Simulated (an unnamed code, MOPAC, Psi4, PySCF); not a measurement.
System: C$_{3}$H$_{4}$N$_{2}$, net charge 0, singlet state. SMILES: c1cn[nH]c1
Geometry: optimised at B3LYP-D3(BJ)/def2-TZVP (unnamed code).

Property: size of the dipole moment, in D. Set-up: six Cartesian d functions in 6-31G* and its kin unless marked 5d; non-relativistic; no dispersion term unless named; no spin-orbit coupling; 6-311+G** with 5d. First-principles rows: single points at B3LYP-D3(BJ) geometries (unnamed code). Semi-empirical rows: dipoles at the shared geometry.

| level | program | size of the dipole moment (D) |
|---|---|---|
| AM1 | MOPAC | 2.16 |
| SVWN5/6-31G* | unnamed code | 2.28 |
| PBE/3-21G | unnamed code | 2.29 |
| PBE/6-31G* | unnamed code | 2.22 |
| BP86/6-31G* (5d) | PySCF | 2.23 |
| B3LYP/STO-3G | unnamed code | 2.14 |
| B3LYP/3-21G | unnamed code | 2.33 |
| B3LYP/6-31G | unnamed code | 2.46 |
| B3LYP/6-31G* | unnamed code | 2.28 |
| B3LYP/def2-SVP | unnamed code | 2.28 |
| B3LYP/cc-pVDZ | unnamed code | 2.19 |
| PBE0/6-311+G** | unnamed code | 2.39 |
| M06-2X/6-31G* (5d) | PySCF | 2.31 |
| wB97X-D/6-31G* | Psi4 | 2.34 |

No value to compare with is used here. The 14 habitual levels span 2.14 (B3LYP/STO-3G) to 2.46 D (B3LYP/6-31G).

The levels are drawn from those run, B3LYP/6-31G* more often than the rest, none by its result; left out are runs that failed, that the program found above a lower state of the same kind, or whose <S^2> lies over 0.5 above the pure value.
